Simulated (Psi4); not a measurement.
hexafluoropropene (C$_{3}$F$_{6}$), singlet, geometry from GFN2-xTB; CCSD/STO-3G run with Psi4 1.11.

A correct input:

Here is a job for Psi4.
```
memory 2 GB

molecule mol {
0 1
F 
C  1 1.309927
F  2 1.312509 1 111.674230
C  2 1.332691 1 125.194145 3 -179.999999
F  4 1.334833 2 121.354589 1 -0.000001
C  4 1.518222 2 123.103671 1 180.000000
F  6 1.337884 4 111.562534 2 -59.606422
F  6 1.337884 7 106.682388 4 -122.070336
F  6 1.325359 7 107.773566 8 -115.512299
}

set {
  basis sto-3g
  reference rhf
}

energy('ccsd')
print_variables()
```

It converges to -700.70955 Eh.

Edit:
```diff
   reference rhf
+  maxiter 2
 }
```

Question: What does the program do after this edit?

Answer: maxiter is too small. The run doesn't converge: `Could not converge SCF iterations in 2 iterations.`.

Edit:
```diff
-molecule mol {
+molecule {
 0 1
-set {
-  basis sto-3g
-  reference rhf
-}
+set basis sto-3g
+set ccenergy maxiter 3
```

Question: Predict the outcome of the edited job.

Answer: The coupled-cluster iterations are capped too low. The run stops with an error: `Fatal Error: Coupled Cluster wave function not converged.`.

Edit:
```diff
 F  6 1.337884 4 111.562534 2 -59.606422
-F  6 1.337884 7 106.682388 4 -122.070336
+F  6 106.682388 7 1.337884 4 -122.070336
 F  6 1.325359 7 107.773566 8 -115.512299
```

Question: What does the program do after this edit?

Answer: Distance and angle are swapped in row 8. The run doesn't converge: `Could not converge SCF iterations in 100 iterations.`.

Edit:
```diff
 F  6 1.337884 4 111.562534 2 -59.606422
-F  6 1.337884 7 106.682388 4 -122.070336
+F  6 1.337884 7 1.861959 4 -122.070336
 F  6 1.325359 7 107.773566 8 -115.512299
```

Question: Predict the outcome of the edited job.

Answer: The angle in row 8 of the Z-matrix is in radians. The program stops before any SCF cycle: `qcelemental.exceptions.ValidationError: Following atoms are too close: [(6, np.int64(7), np.float64(0.04347572477048081))]`.
